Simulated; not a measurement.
U4+, configuration [Rn] 5f2. All-electron calculation, scalar-relativistic Kohn-Sham, r2SCAN, spin-unpolarised, spherical densities, finite nucleus; meta-GGA in the generalised Kohn-Sham scheme; Fermi nuclear charge, rms radius 5.8571 fm. Program: a radial shooting solver on a logarithmic mesh with Libxc functionals.

Normalised radial functions P(r) = r R(r), r in bohr:

r,5d,6s
0.0009754,0.0000,0.0664
0.001311,0.0001,0.0796
0.001749,0.0001,0.0935
0.002352,0.0002,0.1082
0.003137,0.0005,0.1212
0.004217,0.0012,0.1306
0.005624,0.0025,0.1319
0.007562,0.0053,0.1196
0.01009,0.0110,0.0884
0.01356,0.0229,0.0318
0.01809,0.0453,-0.0456
0.02432,0.0877,-0.1332
0.03269,0.1595,-0.1935
0.0436,0.2629,-0.1776
0.05862,0.3896,-0.0493
0.07819,0.4793,0.1487
0.1051,0.4336,0.2787
0.1402,0.1596,0.1609
0.1885,-0.3123,-0.1857
0.2514,-0.6683,-0.3903
0.338,-0.5302,-0.1060
0.4508,0.1560,0.4229
0.6061,0.9566,0.5108
0.8085,1.2464,-0.1001
1.087,0.9439,-0.8301
1.461,0.4534,-0.9865
1.949,0.1418,-0.6342
2.621,0.0247,-0.2305
3.495,0.0022,-0.0452
4.699,0.0001,-0.0037

5d: eigenvalue -139.01 eV, 2 radial nodes at r = 0.156, 0.427 bohr, <r> = 0.880 bohr, 90 % of the charge inside 1.28 bohr. 6s: eigenvalue -85.148 eV, 5 radial nodes at r = 0.0154, 0.0633, 0.163, 0.358, 0.780 bohr, <r> = 1.45 bohr, 90 % of the charge inside 2.05 bohr.

Run time: the run behind this took 0.13 s of wall time on one thread (processor not recorded).
